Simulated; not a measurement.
Ionisation ladder of silver, from Ag to Ag21+. Each ion is in the ground configuration listed by NIST, and IE = E(next ion) - E(this ion). All-electron calculation, scalar-relativistic Kohn-Sham, LDA (Slater exchange, VWN5 correlation), spin-polarised, spherical densities, finite nucleus; open shells are filled with parallel spins first (spin-orbit coupling, left out, can overturn this in heavy ions); Fermi nuclear charge, rms radius 4.5454 fm. Program: a radial shooting solver on a logarithmic mesh with Libxc functionals.

| species | configuration | IE, Delta-SCF (eV) | <r> HOMO (bohr) | IE, NIST (eV) | kind | error (eV) |
|---|---|---|---|---|---|---|
| Ag | [Kr] 4d10 5s1 | 8.260 | 3.09 | 7.576 | exp. | +0.684 |
| Ag+ | [Kr] 4d10 | 22.223 | 1.39 | 21.484 | exp. | +0.738 |
| Ag2+ | [Kr] 4d9 | 35.885 | 1.31 | 34.8 | semi-emp. | +1.085 |
| Ag3+ | [Kr] 4d8 | 50.895 | 1.25 | 49 | theory | +1.895 |
| Ag4+ | [Kr] 4d7 | 67.018 | 1.20 | 65 | theory | +2.018 |
| Ag5+ | [Kr] 4d6 | 84.083 | 1.16 | 82 | theory | +2.083 |
| Ag6+ | [Kr] 4d5 | 107.04 | 1.12 | 106 | theory | +1.0 |
| Ag7+ | [Kr] 4d4 | 126.49 | 1.08 | 125 | theory | +1.5 |
| Ag8+ | [Kr] 4d3 | 146.69 | 1.05 | 145 | theory | +1.6 |
| Ag9+ | [Kr] 4d2 | 167.59 | 1.03 | 167 | theory | +0.6 |
| Ag10+ | [Kr] 4d1 | 189.12 | 1.00 | 188 | theory | +1.1 |
| Ag11+ | [Kr] | 273.43 | 0.893 | 271.5 | semi-emp. | +2.0 |
| Ag12+ | [Ar] 3d10 4s2 4p5 | 297.75 | 0.881 | 294 | theory | +3.7 |
| Ag13+ | [Ar] 3d10 4s2 4p4 | 322.14 | 0.868 | 321 | theory | +1.1 |
| Ag14+ | [Ar] 3d10 4s2 4p3 | 353.37 | 0.855 | 347 | theory | +6.4 |
| Ag15+ | [Ar] 3d10 4s2 4p2 | 379.29 | 0.843 | 381 | theory | -1.7 |
| Ag16+ | [Ar] 3d10 4s2 4p1 | 405.21 | 0.832 | 408.4 | semi-emp. | -3.2 |
| Ag17+ | [Ar] 3d10 4s2 | 474.38 | 0.793 | 469 | theory | +5.4 |
| Ag18+ | [Ar] 3d10 4s1 | 504.19 | 0.784 | 500.9 | semi-emp. | +3.3 |
| Ag19+ | [Ar] 3d10 | 887.69 | 0.335 | 885 | theory | +2.7 |
| Ag20+ | [Ar] 3d9 | 951.25 | 0.330 | 946 | theory | +5.3 |
| Ag21+ | [Ar] 3d8 | 1016.2 | 0.325 | 1013 | theory | +3.2 |

Reference values: NIST Atomic Spectra Database (exp. = measured, semi-emp. = semi-empirical, theory = theoretical value adopted there). The ionisation energy per charge of the ion left behind rises most, in proportion, at Ag19+ ([Ar] 3d10), from 26.536 to 44.385 eV. Against the entries that are not theoretical the mean signed error is +2.7 % and the largest +9.0 %. Open shells are spherical and high-spin; term and fine-structure splittings are not resolved.

Timing: 23 timed runs behind this took 0.11 to 0.18 s of wall time each (median 0.15 s), on one thread (processor not recorded).
